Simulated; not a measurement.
The praseodymium ion Pr4+, configuration [Xe] 4f1 (the NIST ground configuration). All-electron calculation, scalar-relativistic Kohn-Sham, SOGGA, spin-polarised, spherical densities, finite nucleus; open shells are filled with parallel spins first (spin-orbit coupling, left out, can overturn this in heavy ions); Fermi nuclear charge, rms radius 4.8919 fm. Program: a radial shooting solver on a logarithmic mesh with Libxc functionals.

Local quantities along the radius. ELF = 1/(1 + alpha^2) is the electron localisation function; alpha = (tau - tau_W)/tau_unif compares the Pauli kinetic energy density with that of the uniform gas (summed over spins); 4 pi r^2 rho is in e/bohr. tau is taken from the large components.

r (bohr),ELF,alpha,4 pi r^2 rho
0.001475,0.999,0.02463,5.650
0.001952,0.999,0.02601,8.852
0.002562,0.999,0.02838,13.46
0.003389,0.999,0.03241,20.22
0.004449,0.999,0.03879,29.14
0.005886,0.998,0.04984,40.76
0.007726,0.995,0.06883,53.64
0.01022,0.989,0.1062,66.45
0.01342,0.968,0.1821,75.33
0.01775,0.886,0.3590,77.69
0.0233,0.647,0.7390,73.46
0.03083,0.367,1.313,68.55
0.0408,0.357,1.343,73.07
0.05355,0.583,0.8452,88.86
0.07085,0.744,0.5871,102.1
0.093,0.651,0.7322,94.97
0.1231,0.364,1.322,77.64
0.1615,0.434,1.142,79.45
0.2137,0.723,0.6194,88.74
0.2805,0.686,0.6772,67.31
0.3712,0.227,1.847,36.09
0.4872,0.471,1.060,35.15
0.6446,0.757,0.5660,36.29
0.8461,0.504,0.9920,21.31
1.119,0.289,1.567,11.11
1.481,0.694,0.6644,8.119
1.944,0.789,0.5175,4.138
2.572,0.465,1.073,0.9522
3.377,0.050,4.358,0.09402
4.468,0.001,40.82,0.002690

On this mesh the ELF has minima near r = 0.035, 0.14, 0.37, 1.1 bohr, which separate the shells, and maxima near 0.071 (0.74), 0.24 (0.76), 0.64 (0.76), 1.7 (0.79).

Cost: the run behind this took 0.27 s (wall time) on one thread (processor not recorded).
